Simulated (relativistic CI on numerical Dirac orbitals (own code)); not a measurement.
Inner-shell lines of Xe⁴⁰⁺

Calculated at this level of theory: Dirac-Coulomb-Breit CI, separate exchange-only KLI orbitals for each configuration, a model potential for QED, unscaled Slater integrals (own radial code, finite nucleus).

Configurations in the expansion (outside the closed core 2s2 2p6): 1s²3s²3p², 1s3s²3p³, 1s3s²3p²4p, 1s3s3p⁴, 1s²3s3p³, 1s3s3p³4p. Levels of other configurations are missing.

The table holds the strongest lines. The upper levels have an inner-shell vacancy. Auger decay, open to those above the ionisation limit, is not computed, and radiative decays to configurations outside the model are missing too. Absolute energies can be off by a few tenths of a per cent, so close lines can change order. LS names give the leading component, which can be well under half, for lower levels too. Brackets number the levels in order of energy.

```tsv
λ (Å)	Upper	Lower	A (s⁻¹)	gA (s⁻¹)
0.364009	1s3s²3p³ ³P°2 [16]	1s²3s²3p² ¹D2 [3]	4.04e+14	2.02e+15
0.363943	1s3s²3p³ ³D°3 [19]	1s²3s²3p² ³P2 [4]	6.21e+14	4.35e+15
0.363941	1s3s²3p³ ³S°1 [20]	1s²3s²3p² ³P2 [4]	6.62e+14	1.99e+15
0.363936	1s3s²3p³ ³P°2 [16]	1s²3s²3p² ³P1 [2]	4.51e+14	2.26e+15
0.36392	1s3s²3p³ ³D°1 [17]	1s²3s²3p² ¹D2 [3]	8.50e+14	2.55e+15
0.363199	1s3s3p⁴ ⁵P3 [24]	1s²3s3p³ ⁵S°2 [5]	5.58e+14	3.91e+15
0.3631	1s3s²3p³ ³D°3 [19]	1s²3s²3p² ¹D2 [3]	4.04e+14	2.83e+15
0.363062	1s3s²3p³ ³D°1 [17]	1s²3s²3p² ³P0 [1]	1.36e+15	4.08e+15
0.363059	1s3s²3p³ ¹P°1 [26]	1s²3s²3p² ¹S0 [6]	7.27e+14	2.18e+15
0.363025	1s3s²3p³ ³S°1 [20]	1s²3s²3p² ³P1 [2]	1.67e+15	5.00e+15
0.363011	1s3s3p⁴ ³P2 [27]	1s²3s3p³ ⁵S°2 [5]	1.58e+15	7.91e+15
0.362998	1s3s²3p³ ¹D°2 [21]	1s²3s²3p² ¹D2 [3]	1.70e+15	8.50e+15
0.362967	1s3s²3p³ ³P°2 [25]	1s²3s²3p² ³P2 [4]	1.14e+15	5.71e+15
0.362939	1s3s²3p³ ³P°1 [22]	1s²3s²3p² ¹D2 [3]	8.86e+14	2.66e+15
0.362895	1s3s²3p³ ¹P°1 [26]	1s²3s²3p² ³P2 [4]	1.67e+15	5.01e+15
0.362889	1s3s3p⁴ ³S1 [28]	1s²3s3p³ ⁵S°2 [5]	9.67e+14	2.90e+15
0.349271	1s3s3p³4p ⁵P3 [86]	1s²3s3p³ ⁵S°2 [5]	2.91e+14	2.04e+15
0.349111	1s3s²3p²4p ³D°3 [62]	1s²3s²3p² ¹D2 [3]	3.07e+14	2.15e+15
0.349043	1s3s²3p²4p ³P°2 [89]	1s²3s²3p² ³P2 [4]	4.66e+14	2.33e+15
0.349023	1s3s²3p²4p ³D°3 [91]	1s²3s²3p² ³P2 [4]	3.83e+14	2.68e+15
```

Cost: the calculation behind this needed 0.32 s of wall time on one thread (processor not recorded).
